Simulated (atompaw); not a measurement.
**Scattering properties, PAW (atompaw) potential for Ru**

| Property | Result |
| --- | --- |
| Element | Ru (Z = 44) |
| Generator | atompaw 4.2.0.5 |
| Type | PAW |
| Functional | PBE |
| Relativity | scalar-relativistic |
| Frozen core | [Kr] |
| Valence charge | 8 |
| Reference configuration | 4d7 5s0 5p1 |
| Partial waves | 5s (bound, empty): rc 3.00 bohr; 5s channel at 2.35 Ry: rc 3.00 bohr; 5p (bound): rc 3.00 bohr; 5p channel at 1.45 Ry: rc 3.00 bohr; 4d (bound): rc 3.00 bohr; 4d channel at 1.15 Ry: rc 3.00 bohr |
| Local potential | troulliermartins scheme with l = 3 at 1 Ry, radius 2.45 bohr |
| Core correction | smooth core density matched at 2.45 bohr |
| Augmentation charge | gaussian compensation charge, radius 2.25 bohr; PAW radius 3.00 bohr; waves and projectors: custom rrkj vanderbiltortho |

The phase is arctan(r·u′/u) with u = r·R(r), unwrapped; energies in Ry, scanned from -2 to 5 Ry. A pole is an energy at which the radial function vanishes at the test radius. The pseudo phase is shifted by a multiple of π to meet the all-electron one at the reference energy, and phase errors are pseudo minus all-electron; the curves can meet again beyond the range given. Levels narrower than the energy grid can be missing from the lists of poles.

```json
{"channel": "s", "radius (bohr)": "3.02", "reference energy (Ry)": "-0.39", "poles, all-electron": "0.98", "poles, pseudo": "0.98", "unbroken range about the reference energy with phases within 0.05 rad": "below 3.6", "phase error 1 Ry above the reference energy (rad)": "-0.000"}
{"channel": "p", "radius (bohr)": "3.02", "reference energy (Ry)": "-0.13", "poles, all-electron": "1.95", "poles, pseudo": "1.96", "unbroken range about the reference energy with phases within 0.05 rad": "below 4.5", "phase error 1 Ry above the reference energy (rad)": "-0.001"}
{"channel": "d", "radius (bohr)": "3.02", "reference energy (Ry)": "-0.50", "poles, all-electron": "-0.32, 3.81", "poles, pseudo": "-0.32, 3.67", "unbroken range about the reference energy with phases within 0.05 rad": "the whole range", "phase error 1 Ry above the reference energy (rad)": "-0.001"}
```

Note: ghost state, extra bound levels that the all-electron valence spectrum of the same l lacks: s at -73.5 eV. A true bound ghost makes a file unfit for plane-wave use.

Phases in the s channel:

```json
{"E (Ry)": "-2.00", "all-electron": "1.268", "pseudo": "1.269"}
{"E (Ry)": "-1.76", "all-electron": "1.232", "pseudo": "1.233"}
{"E (Ry)": "-1.52", "all-electron": "1.183", "pseudo": "1.184"}
{"E (Ry)": "-1.28", "all-electron": "1.108", "pseudo": "1.109"}
{"E (Ry)": "-1.04", "all-electron": "0.982", "pseudo": "0.983"}
{"E (Ry)": "-0.80", "all-electron": "0.734", "pseudo": "0.734"}
{"E (Ry)": "-0.56", "all-electron": "0.176", "pseudo": "0.176"}
{"E (Ry)": "-0.32", "all-electron": "-0.639", "pseudo": "-0.639"}
{"E (Ry)": "-0.08", "all-electron": "-1.105", "pseudo": "-1.105"}
{"E (Ry)": "0.16", "all-electron": "-1.316", "pseudo": "-1.317"}
{"E (Ry)": "0.40", "all-electron": "-1.430", "pseudo": "-1.430"}
{"E (Ry)": "0.64", "all-electron": "-1.502", "pseudo": "-1.502"}
{"E (Ry)": "0.88", "all-electron": "-1.553", "pseudo": "-1.553"}
{"E (Ry)": "1.12", "all-electron": "-1.593", "pseudo": "-1.594"}
{"E (Ry)": "1.36", "all-electron": "-1.628", "pseudo": "-1.628"}
{"E (Ry)": "1.60", "all-electron": "-1.660", "pseudo": "-1.660"}
{"E (Ry)": "1.84", "all-electron": "-1.692", "pseudo": "-1.692"}
{"E (Ry)": "2.08", "all-electron": "-1.725", "pseudo": "-1.725"}
{"E (Ry)": "2.32", "all-electron": "-1.764", "pseudo": "-1.764"}
{"E (Ry)": "2.56", "all-electron": "-1.810", "pseudo": "-1.810"}
{"E (Ry)": "2.80", "all-electron": "-1.873", "pseudo": "-1.873"}
{"E (Ry)": "3.04", "all-electron": "-1.963", "pseudo": "-1.965"}
{"E (Ry)": "3.28", "all-electron": "-2.111", "pseudo": "-2.119"}
{"E (Ry)": "3.52", "all-electron": "-2.390", "pseudo": "-2.421"}
{"E (Ry)": "3.76", "all-electron": "-2.947", "pseudo": "-3.040"}
{"E (Ry)": "4.00", "all-electron": "-3.653", "pseudo": "-3.767"}
{"E (Ry)": "4.24", "all-electron": "-4.079", "pseudo": "-4.160"}
{"E (Ry)": "4.48", "all-electron": "-4.290", "pseudo": "-4.351"}
{"E (Ry)": "4.72", "all-electron": "-4.407", "pseudo": "-4.459"}
{"E (Ry)": "4.96", "all-electron": "-4.481", "pseudo": "-4.529"}
```

The atompaw run behind this needed 2.6 s on one thread (processor not recorded).
